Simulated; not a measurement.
## Ligand exchange: CuH + C2F3I → CuI + C2HF3

Species: CuH, singlet; C2F3I (trifluoroiodoethylene) `FC(F)=C(F)I`, singlet; CuI, singlet; C2HF3 (trifluoroethylene) `FC=C(F)F`, singlet. The partners trade H for I: Cu–H and C–I bonds give way to Cu–I and C–H.

Shapes, held fixed at every level: PBE0-D4/def2-TZVP. Programs: an electronic-structure code. The zero-point and thermal change to 298 K, harmonic and unscaled (PBE0-D4/def2-TZVP), is +15.0 kJ/mol.

Task: Estimate ΔH(298 K) of this reaction.

Result: wB97M-V/def2-TZVPP gives ΔH(298 K) = -220.7 kJ/mol; the levels span -299.0 to -189.6. The median of the levels is -220.3. No measured value is set beside it here. For atoms past krypton def2 sets carry core potentials with scalar relativity. Relativity is left out for Cu. Core time is wall time times threads, on shared x86 and Arm servers, and rough.

```tsv
level	kind	ΔH(298 K) (kJ/mol)	core time (sum over the molecules)
HF/def2-TZVPP	Hartree–Fock	-299.0	–
PBE-D4/def2-TZVPP	GGA	-189.6	9.9 s
r2SCAN-D4/def2-TZVPP	meta-GGA	-208.3	18 s
B3LYP-D4/def2-TZVPP	global hybrid	-211.0	16 s
BHLYP-D4/def2-TZVPP	global hybrid	-246.3	12 s
PBE0-D4/def2-TZVPP	global hybrid	-219.8	12 s
r2SCAN0-D4/def2-TZVPP	global hybrid	-232.1	19 s
wB97M-V/def2-TZVPP	range-separated hybrid	-220.7	37 s
```

Timing: 36 timed runs behind this (inputs of 2 to 6 atoms) took 0.55 to 48 s of wall time each (median 1.8 s), on 2 to 4 threads of AMD EPYC 7R13 (where recorded). Some hosts were shared with other jobs. The program was a development build.
